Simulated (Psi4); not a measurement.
Cr (SMILES [Cr]), septet.

The Psi4 input:
```
memory 2 GB

molecule mol {
0 7
Cr    0.000000    0.000000    0.000000
}

set {
  basis pcseg-1
  reference uks
}

energy('b3lyp')
print_variables()
```

### Question
What does this run give for the total energy, <S^2>, dipole moment, number of basis functions?

### Answer

| Property | Result |
|---|---|
| total energy | -1044.328892 Ha |
| <S^2> | 12.000 |
| dipole moment | 0.00 D |
| number of basis functions | 31 |

These values belong to the state on which the SCF converged, which isn't shown to be the lowest.
